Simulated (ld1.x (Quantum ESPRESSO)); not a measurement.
Building the PAW potential for neptunium (Np) (PW91, scalar-relativistic).

```json
{"Element": "Np (Z = 93)", "Generator": "ld1.x (Quantum ESPRESSO) 7.5", "Type": "PAW", "Functional": "PW91", "Relativity": "scalar-relativistic", "Frozen core": "[Rn]", "Valence charge": "7", "Reference configuration": "5f4 6d1 7s0 7p0 (charge +2)", "Partial waves": "7s (bound, empty): rcut 2.05, rcutus 2.60 bohr; 7s channel at 1.15 Ry: rcut 2.05, rcutus 2.60 bohr; 7p (bound, empty): rcut 3.00, rcutus 3.50 bohr; 7p channel at 3.3 Ry: rcut 3.00, rcutus 3.50 bohr; 6d (bound): rcut 3.60, rcutus 3.85 bohr; 6d channel at -0.7 Ry: rcut 3.60, rcutus 3.85 bohr; 5f (bound): rcut 1.65, rcutus 1.80 bohr; 5f channel at 0.05 Ry: rcut 1.65, rcutus 1.80 bohr", "Local potential": "all-electron potential smoothed inside 3.40 bohr (lloc = -1)", "Core correction": "a·sin(br)/r model core, default radius (ld1.x builds one for every PAW set, though the input has nlcc=.false.)", "Augmentation charge": "PSQ, inside the norm-conserving radii"}
```

All-electron outer shells of the reference configuration (PW91, scalar-relativistic, ld1.x):

| shell | level (eV) | outermost node (bohr) | outermost maximum (bohr) |
| --- | --- | --- | --- |
| 6s | -63.36 | 0.76 | 1.32 |
| 6p | -37.32 | 0.87 | 1.58 |
| 5f | -17.57 | 0.43 | 1.02 |
| 7s | -15.22 | 1.69 | 3.13 |
| 6d | -14.36 | 1.04 | 2.24 |
| 7p | -10.36 | 2.11 | 4.13 |

Results:

| Property | Result |
| --- | --- |
| Configuration tests | test run stopped at test 1 of 7 (negative rho) |
| Lowest eigenvalue of the overlap operator | -0.02 (s channel); it is negative, so in a basis up to 400 Ry S is not positive definite and the file is unfit for use |
| Density cutoff estimated by the generator | 219 Ry |

The ghost test of this file was not conclusive. Its overlap operator is not positive definite in a basis up to 400 Ry (lowest eigenvalue s -0.02), so the file is unfit for use: the generalised eigenproblem breaks down once the basis is large enough, and its test numbers describe a broken file.

Generation and tests took about 1.5 s on one core of a shared server CPU.
